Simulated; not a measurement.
**A relaxation, step by step**

CH$_{11}$NOSi, closed shell, PBE0-D4/def2-TZVP. Settings:

```yaml
hamiltonian: {xc: pbe0, dispersion: d4}
relax: {f_tol: 0.005, max_steps: 200}
```

Start, a step off a saddle point along its unstable mode:

```tsv
atom	x (Å)	y (Å)	z (Å)
Si1	-0.4271	-0.9503	-0.2429
H2	0.1814	-0.4793	1.2634
H3	-0.6932	-1.3917	-1.7429
H4	-0.2451	-2.3349	0.3195
C5	-1.8669	0.1546	0.0323
H6	1.2911	0.6180	-0.3571
N7	1.2177	-0.1162	-0.8605
H8	0.8500	0.7094	1.2442
O9	1.0762	1.5494	1.0377
H10	-2.6802	0.0514	-0.6853
H11	-2.2115	-0.0444	1.0532
H12	-1.4958	1.1894	0.0324
H13	1.9561	-0.7935	-0.7502
H14	1.1488	0.1048	-1.8601
H15	1.8985	1.7334	1.5164
```

```csv
step,energy less the last (meV),largest force component (eV/Å)
1,2283.4,7.003
8,886.4,1.701
15,187.4,0.495
22,172.8,0.042
29,139.0,0.861
36 (rejected trial),45.4,0.341
43,19.1,0.266
50 (rejected trial),8.8,0.372
57,4.2,0.018
64,3.6,0.067
71,3.1,0.028
78,2.3,0.037
85 (rejected trial),1.7,0.147
92,0.8,0.016
99,0.1,0.019
106,0.0,0.007
108,0.0,0.002
```

Step 15, positions (Å) and forces (eV/Å):

```tsv
atom	x	y	z	Fx	Fy	Fz
Si1	-0.789	-1.465	0.186	-0.007	0.063	-0.039
H2	0.438	-1.231	1.007	0.008	0.007	-0.010
H3	-0.411	-2.090	-1.105	0.007	-0.002	0.011
H4	-1.590	-2.465	0.945	-0.035	-0.040	0.044
C5	-1.793	0.101	-0.005	0.044	-0.083	0.028
H6	1.641	1.050	-0.704	0.047	0.022	-0.069
N7	1.376	0.332	-1.372	0.027	-0.012	0.038
H8	0.892	0.717	1.289	0.149	0.495	0.143
O9	1.200	1.638	1.381	-0.121	-0.482	-0.059
H10	-2.709	-0.102	-0.561	-0.037	-0.013	-0.044
H11	-2.078	0.494	0.973	0.004	0.023	0.034
H12	-1.218	0.858	-0.534	0.014	0.042	-0.029
H13	2.162	-0.301	-1.468	-0.016	0.017	0.024
H14	1.248	0.777	-2.271	-0.031	0.023	0.000
H15	1.631	1.687	2.238	-0.052	-0.060	-0.072
```

Last step (108):

```
15
angstrom
Si -0.9470 -1.3789 0.4684
H -0.0218 -1.3753 1.6330
H -0.1382 -1.2235 -0.7739
H -1.5630 -2.7367 0.4021
C -2.2632 -0.0651 0.6003
H 3.2519 0.3959 -1.3222
N 2.2717 0.6281 -1.4227
H 1.2841 1.2659 0.0587
O 0.6530 1.5301 0.7593
H -2.9362 -0.1018 -0.2593
H -2.8606 -0.2054 1.5042
H -1.7823 0.9136 0.6392
H 1.7785 -0.2226 -1.6684
H 2.1885 1.2654 -2.2053
H 1.0846 1.3105 1.5867
```

Hardware: 8 CPU threads of an Arm Neoverse V1, shared host. Wall time about 2.7 min.
